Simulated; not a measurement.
The gradient vanishes at this geometry of [BF3(CH3)]−.

```xyz
8

B      0.0000     0.7788    -0.0202
F      1.1628     1.2830    -0.7049
F      0.0000     1.3353     1.3084
F     -1.1628     1.2830    -0.7049
C      0.0000    -0.8648     0.0225
H      0.0000    -1.2452     1.0588
H     -0.8886    -1.2850    -0.4798
H      0.8886    -1.2850    -0.4798
```
Charge -1, spin multiplicity 1.

**Question.** Minimum or saddle, according to PBE-D3(BJ)/def2-TZVPD, restricted as run?

**Answer.** First-order saddle, 167i cm⁻¹. Harmonic wavenumbers (cm⁻¹): 167i, 293, 293, 421, 421, 485, 674, 754, 754, 1006, 1010, 1010 (the lowest ones). The lowest imaginary mode moves mainly H7, H8, H6. Stepping along it and relaxing lowers the energy by 1.66 kcal/mol: the bonds are kept, in a shape that is tetrahedral (that point against this one: another conformation, F–B–C–H torsions 60° against 0/120°), and the point group is then C3v (minimum). The finite-difference Hessian keeps the D3 coordination weights fixed.
